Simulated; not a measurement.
Born–Oppenheimer molecular dynamics of Cl2GeH6OSi (11 atoms, charge 0, multiplicity 1). It starts at the highest image of a converged band. Of that band: Neighbouring images differ by up to 1.5 eV, so the band resolves the path poorly. A vibrational analysis at the climbing image gives one clearly imaginary mode, 1184i cm⁻¹: a first-order saddle point.

The calculation used an electronic-structure code, RKS PBE/def2-SVP.

```json
{"ensemble": "NVE (velocity Verlet)", "time step": "0.5 fs", "steps asked": "200", "starting velocities drawn for": "300 K", "seed": "8984"}
```

First frame:

```xyz
11
Properties=species:S:1:pos:R:3
Ge 0.164 -0.111 -0.065
H 0.936 0.263 1.547
Cl 1.811 0.894 -1.076
H -1.097 0.730 0.238
Cl -0.560 -1.409 -1.733
O 0.444 -1.718 1.036
Si 0.262 -3.431 0.875
H 1.145 -3.941 -0.221
H 0.706 -3.972 2.202
H -1.177 -3.762 0.628
H 0.856 -0.817 1.675
```

Q: What does the run give?

A: The run went to its last step.

| Quantity | Value |
| --- | --- |
| steps done | 200 |
| time covered | 100 fs |
| mean temperature over the second half | 1162 K |
| spread of the potential energy over the second half | 11.1 meV per atom |
| mean potential energy of the second half above the start | -91.2 meV per atom |

The conserved energy stayed within 0.13 meV per atom of its start (net change -0.033 meV per atom), so the integration is sound. The kinetic energy rose, since the run started high on the potential surface and went downhill. It ends in pieces (Cl2GeH4OSi + H2), so much of that is their flight and rotation, not heat. A run of 0.1 ps of so small a system gives no equilibrium averages. The orbitals stay closed-shell, which can raise the energy where a bond breaks towards radicals; this wasn't checked here.

Q: What happens to the structure?

A: Between its relaxed ends the band would form Ge1–O6, H2–H11 and break Ge1–H2, O6–H11. These pairs go: Ge1–O6 1.97 → 1.77 Å, H2–H11 1.09 → 0.75 Å, Ge1–H2 1.83 → 9.16 Å, O6–H11 1.18 → 8.18 Å. In the last frame they stand as after the step (other bonds may differ from the relaxed reactants and products). It ends as Cl2GeH4OSi + H2. Pairs count as bonded within 1.25 times the sum of covalent radii (0.12 Å more for H–H). This is one draw of velocities; another would differ in detail.

Q: How do temperature and energy run in time?

A: 
| time (fs) | T (K) | potential energy less start (eV) | conserved less start (meV/atom) |
| --- | --- | --- | --- |
| 0 | 300 | 0.000 | 0.00 |
| 8 | 231 | 0.080 | 0.02 |
| 16 | 561 | -0.303 | 0.02 |
| 24 | 1059 | -0.883 | -0.01 |
| 32 | 1238 | -1.091 | 0.02 |
| 40 | 1216 | -1.065 | 0.04 |
| 48 | 1310 | -1.175 | 0.05 |
| 56 | 1269 | -1.126 | 0.07 |
| 64 | 1267 | -1.124 | 0.08 |
| 72 | 1125 | -0.959 | 0.08 |
| 80 | 998 | -0.810 | 0.09 |
| 88 | 1037 | -0.856 | 0.08 |
| 96 | 1115 | -0.948 | 0.07 |

The run took 3.2 min on 4 threads of Intel(R) Xeon(R) Platinum 8488C (Sapphire Rapids), with other jobs on the host, peak memory 0.22 GiB.
